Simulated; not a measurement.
The numbers below are computed, except where a source is named.
Q: These are the eigenvalues of the occupied orbitals of an atom or ion with whole-number occupations (eV). Code: a radial shooting solver on a logarithmic mesh with Libxc functionals. Model: scalar-relativistic Kohn-Sham, PBEsol, spin-polarised, spherical densities, finite nucleus; Fermi nuclear charge, rms radius of each element as measured or else 0.836 A^(1/3) + 0.57 fm.

orbital  eigenvalue
1s        -104098.4
2s        -19143.94
2p        -16143.90
3s        -4758.227
3p        -3914.959
3d        -3130.181
4s        -1176.313
4p        -900.2265
4d        -604.6220
4f        -285.0459
5s        -254.5896
5p        -172.0125
5d         -81.6021
6s         -47.2758
6p         -28.7046

Which element is it, and in what charge state? The configuration may be excited. Open shells, if any, are filled with parallel spins first.

A: Z = 88, radium, charge +2: Ra2+ in [Rn]. The list shows which subshells hold electrons but not how many an open one holds; the 1s level, -3825.5 hartree, gives Z - s = 87.5 by -(Z - s)^2/2, which with screening and relativity narrows Z to a few neighbours, and the depths of the outer levels then fix element, charge and occupations together.

Run time: the run behind this needed 0.3 s (wall time) on one thread (processor not recorded).
